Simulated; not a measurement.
All-electron atom: the silver ion Ag32+ in [Ne] 3s2 3p3.

Calculated with a radial shooting solver on a logarithmic mesh with Libxc functionals: non-relativistic Kohn-Sham, exchange-only PBE, spin-polarised, spherical densities, point nucleus; open shells are filled with parallel spins first (spin-orbit coupling, left out, can overturn this in heavy ions); relativity is left out, which matters for an element this heavy.

Energy parts (Ry):
part                    energy
total              -8822.92883
kinetic             8822.92883
electron-nucleus  -18813.31125
Hartree             1346.57160
exchange            -179.11800

Orbitals (lengths in bohr, moments of r in powers of bohr; r(90%) holds 90 % of the orbital's charge):
| orbital | occ. | eigenvalue (Ry) | r(90%) | <1/r> | <r> |
|---|---|---|---|---|---|
| 1s up | 1 | -1929.718 | 0.0576 | 46.48 | 0.03239 |
| 1s down | 1 | -1929.293 | 0.0576 | 46.49 | 0.03238 |
| 2s up | 1 | -381.6641 | 0.213 | 10.72 | 0.1386 |
| 2s down | 1 | -381.3241 | 0.212 | 10.72 | 0.1385 |
| 2p up | 3 | -365.0923 | 0.191 | 10.69 | 0.1182 |
| 2p down | 3 | -364.6165 | 0.191 | 10.69 | 0.1182 |
| 3s up | 1 | -147.5457 | 0.487 | 4.350 | 0.3369 |
| 3s down | 1 | -145.9813 | 0.489 | 4.334 | 0.3379 |
| 3p up | 3 | -141.5506 | 0.476 | 4.296 | 0.3222 |
| 3p down | 0 | -139.9733 | 0.477 | 4.288 | 0.3230 |

The highest occupied level is 3p up at -1925.9 eV. Summed over all electrons, <r^2> = 0.7665 bohr^2, which gives a Langevin (diamagnetic) susceptibility term of -0.607 x 10^-6 cm^3/mol. Spin moment in Bohr magnetons: 3.

Run time: the run behind this took 0.07 s of wall time on one thread (processor not recorded).
